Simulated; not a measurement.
Reactions of `[AlH2][O][SiH2]Br`.

Gas-phase electronic energies from the program, PBE0-D4/def2-TZVP geometries. CCSD(T)/CBS adds triple-zeta CCSD(T) − MP2 to the extrapolated MP2 energy (def2 sets, frozen cores). This one scheme is used for every species, atoms too. DFT in def2-TZVPP. B3LYP here is the variant with VWN-RPA as its local correlation; programs differ in this. Open shells (•) are unrestricted, without spin–orbit coupling. Spin–orbit coupling would lower the free atoms: a little for Al, O, Si; clearly for Br. For Br, Ge outer-core shells are correlated without core-valence functions, so the limit isn't a true one: a few kJ/mol of doubt a bond, and 10 to 20 or more in all where bonds break to atoms. Scalar relativity is left out up to krypton. One conformer a species, not always the lowest. Close contacts that the SMILES don't draw, and that count in the energies: S···Al 2.50 Å in `[AlH2][CH](S)O[SiH3]`; Al···F 2.08 Å in `C=C(F)[SiH2][O][AlH2]`.

```tsv
reaction	ωB97M-V (eV)	B3LYP-D4 (eV)	CCSD(T)/CBS(def2) (eV)
`[AlH2][O][SiH2]Br` + `FCO[SiH3]` → `FCO[SiH2]Br` + `[AlH2][O][SiH3]`	0.03	0.03	0.03
`[AlH2][O][SiH2]Br` + `[SiH3]OC([SiH3])S` → `[AlH2][CH](S)O[SiH3]` + `[SiH3]O[SiH2]Br`	0.44	0.45	0.45
`[AlH2][O][SiH2]Br` + `Br[SiH2]Br` → `[AlH2][O][SiH3]` + `Br[SiH](Br)Br`	0.19	0.17	0.19
`[AlH2][O][SiH2]Br` → Al• + Br• + 4 H• + O• + Si•	26.31	26.11	26.54
`[AlH2][O][SiH2]Br` + `C=C(F)B(S)Cl` → `C=C(F)[SiH2][O][AlH2]` + `SB(Cl)Br`	0.35	0.41	0.34
`[AlH2][O][SiH2]Br` + `C=[N][AlH][CH2]C` → `C=[N][AlH][SiH2]Br` + `CC[O][AlH2]`	1.95	1.84	1.93
`[AlH2][O][SiH2]Br` + `[OH][Ge][SH]` → `O[SiH2][O][AlH2]` + `[SH][Ge][Br]`	-0.50	-0.57	-0.50
`[AlH2][O][SiH2]Br` + `BOCC` → `BO[SiH2]Br` + `CC[O][AlH2]`	0.47	0.46	0.48
`[AlH2][O][SiH2]Br` + `C#CO` → `C#CO[SiH2]Br` + `[OH][AlH2]`	0.34	0.34	0.32
`[AlH2][O][SiH2]Br` + H₂O → `O[SiH2][O][AlH2]` + HBr	-0.06	-0.07	0.00
```

Largest T1 diagnostic: 0.018, for Al•.

Wall times of runs on species here (2 to 13 atoms): PBE0-D4/def2-TZVPP single point (25 runs), 0.2 to 6 s each on 2 to 4 threads; B97M-V/def2-TZVPP single point (20 runs), 0.55 to 15 s each on 2 to 4 threads; PBE0-D4/def2-TZVP relaxation (25 runs), 0.8 to 98 s each on 2 to 4 threads, plus one NVIDIA H100 GPU for one of the runs; PBE0-D4/def2-TZVP vibrational analysis (20 runs), 0.8 s to 3.6 min each on 2 to 4 threads, plus one NVIDIA H100 GPU for one of the runs. They ran on various AMD EPYC, Arm Neoverse and Intel Xeon processors (where recorded). Some hosts and some GPUs were shared, and the program was a development build.
